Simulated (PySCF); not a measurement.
Compound: C6H8O.
SMILES with atom numbers: `[CH2:1]=[CH:2][O:3][C:4](=[CH2:5])[CH:6]=[CH2:7]` (hydrogens: H8, H9 on C1; H10 on C2; H11, H12 on C5; H13 on C6; H14, H15 on C7)

Structure used (PBE0-D3(BJ)/def2-SVP), in Å, numbered top down from 1:
```xyz
15
C6H8O angstrom
C     -2.664   -0.850   -0.027
C     -1.539   -0.345   -0.526
O     -0.360   -0.426    0.138
C      0.566    0.559   -0.018
C      0.276    1.801   -0.448
C      1.914    0.139    0.355
C      2.235   -1.091    0.770
H     -2.687   -1.296    0.969
H     -3.576   -0.836   -0.624
H     -1.477    0.122   -1.517
H      1.080    2.528   -0.556
H     -0.742    2.121   -0.673
H      2.679    0.918    0.283
H      3.262   -1.343    1.042
H      1.475   -1.872    0.850
```

Method: core-valence-separated Tamm–Dancoff BHandHLYP/aug-pcX-1 (pcseg-1 on H) in PySCF, non-relativistic, gas phase, PBE0-D3(BJ)/def2-SVP geometry.

Computed carbon K-edge spectrum, Gaussian lines of 0.3 eV full width, highest printed point 100; it ends one width below the last computed root. The energies are unshifted.

photon energy (eV), absorption and a bar:
```
    281.8          1 
    281.9          4 #
    282.0         18 #####
    282.1         42 ############
    282.2         52 ################
    282.3         41 ############
    282.4         36 ###########
    282.5         54 ################
    282.6         80 ########################
    282.7        100 ##############################
    282.8         94 ############################
    282.9         57 #################
    283.0         20 ######
    283.1          4 #
    283.2          0 
    283.3          0 
    283.4          0 
    283.5          0 
    283.6          0 
    283.7          0 
    283.8          0 
    283.9          2 #
    284.0         11 ###
    284.1         36 ###########
    284.2         68 ####################
    284.3         85 #########################
    284.4         79 ########################
    284.5         54 ################
    284.6         24 #######
    284.7          6 ##
    284.8          1 
    284.9          0 
    285.0          0 
    285.1          0 
    285.2          0 
    285.3          0 
    285.4          2 #
    285.5          7 ##
    285.6         15 ####
    285.7         19 ######
    285.8         21 ######
    285.9         30 #########
    286.0         46 ##############
    286.1         54 ################
    286.2         42 #############
    286.3         26 ########
    286.4         21 ######
    286.5         23 #######
    286.6         24 #######
    286.7         19 ######
    286.8         13 ####
    286.9         12 ####
    287.0         14 ####
    287.1         16 #####
    287.2         20 ######
```

Q: Assign the maxima to core holes.

A: 5 maxima:
- 282.2 eV: C7 (terminal =CH2 carbon), 282.18 eV, f = 0.059, 1s→π*, 98 % of the height at the exact maximum
- 282.7 eV: C6 (alkene CH carbon), 282.74 eV, f = 0.053, 1s→π*, 45 % of the height at the exact maximum; C1 (terminal =CH2 carbon), 282.80 eV, f = 0.056, 1s→π*, 41 % of the height at the exact maximum; C5 (terminal =CH2 carbon), 282.55 eV, f = 0.050, 1s→π*, 14 % of the height at the exact maximum
- 284.3 eV: C2 (vinylic carbon bearing oxygen), 284.24 eV, f = 0.069, 1s→π*, 54 % of the height at the exact maximum; C4 (vinylic carbon bearing oxygen), 284.43 eV, f = 0.064, 1s→π*, 46 % of the height at the exact maximum
- 286.1 eV: C5 (terminal =CH2 carbon), 286.16 eV, f = 0.026, 37 % of the height at the exact maximum; C6 (alkene CH carbon), 286.07 eV, f = 0.018, 29 % of the height at the exact maximum; C1 (terminal =CH2 carbon), 286.05 eV, f = 0.018, 27 % of the height at the exact maximum
- 286.6 eV: C7 (terminal =CH2 carbon), 286.52 eV, f = 0.020, 69 % of the height at the exact maximum; C6 (alkene CH carbon), 286.70 eV, f = 0.010, 20 % of the height at the exact maximum

Further lines of some strength in the range: C1, 285.63 eV, f = 0.010; C5, 285.70 eV, f = 0.009; C7, 285.89 eV, f = 0.011; C1, 286.35 eV, f = 0.006; C1, 286.98 eV, f = 0.007.

Roots within 0.03 eV on the same or equivalent atoms count as one line; shares under 12 % aren't listed.

Vibrational structure and lifetime widths aren't in the curve. The ionisation threshold wasn't computed; near and above it a finite basis only mimics Rydberg series and continuum.

One conformer stands for the species.

The PySCF run behind this (15 atoms in its input) took 30 s (wall time) on one thread of Intel Xeon Platinum 8488C, with a peak memory of 1 GiB. The host was shared with other jobs, which can slow a run.
